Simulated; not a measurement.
Species: Hs. Configuration: [Rn] 5f14 6d5.5 7s2 7d0.5 (fractional occupations, a model configuration).

All-electron calculation, Dirac Kohn-Sham, exchange-only LDA, spin-unpolarised, spherical densities, point nucleus; open shells fill j = l - 1/2 first. Program: a radial shooting solver on a logarithmic mesh with Libxc functionals.

Energy parts (hartree):
| part | energy |
|---|---|
| total | -42932.0232 |
| kinetic | 59947.5999 |
| electron-nucleus | -117732.5409 |
| Hartree | 15474.3580 |
| exchange | -621.4401 |

Orbitals (lengths in bohr, moments of r in powers of bohr):
orbital  occ.  eigenvalue (hartree)      <r>      <r^2>
1s1/2       2             -6407.955  0.01045  0.0001583
2s1/2       2             -1279.172  0.04299   0.002269
2p1/2       2             -1238.066  0.03384   0.001495
2p3/2       4             -912.5710  0.04656   0.002648
3s1/2       2             -338.7742   0.1135    0.01494
3p1/2       2             -320.4499   0.1056    0.01318
3p3/2       4             -242.3743   0.1283    0.01918
3d3/2       4             -215.9544   0.1095    0.01409
3d5/2       6             -202.0642   0.1158    0.01563
4s1/2       2             -94.50515   0.2440    0.06748
4p1/2       2             -85.96147   0.2404    0.06605
4p3/2       4             -64.04307   0.2825    0.09071
4d3/2       4             -51.35371   0.2743    0.08670
4d5/2       6             -47.69743   0.2857    0.09383
4f5/2       6             -30.98964   0.2656    0.08158
4f7/2       8             -29.93086   0.2710    0.08475
5s1/2       2             -23.48463   0.4865     0.2651
5p1/2       2             -19.81240   0.4974     0.2783
5p3/2       4             -13.70374   0.5826     0.3812
5d3/2       4              -8.53613   0.6227     0.4399
5d5/2       6              -7.66015   0.6495     0.4785
5f5/2       6              -1.70411   0.7950     0.7436
5f7/2       8              -1.53922   0.8161     0.7848
6s1/2       2              -3.92066    1.025      1.173
6p1/2       2              -2.70033    1.113      1.389
6p3/2       4              -1.57411    1.367      2.100
6d3/2       4              -0.30963    1.962      4.527
6d5/2     1.5              -0.23757    2.141      5.433
7s1/2       2              -0.35650    2.723      8.382
7d3/2     0.5              -0.00775    18.83      402.4
7d5/2       0              -0.00763    19.07      411.1

The highest occupied level is 7d3/2 at -0.211 eV. Summed over all electrons, <r^2> = 278.7 bohr^2, which gives a Langevin (diamagnetic) susceptibility term of -221 x 10^-6 cm^3/mol.

Time and hardware: the calculation behind this took 0.34 s of wall time on one thread of Arm Neoverse N1. The host was shared, so the time is rough.
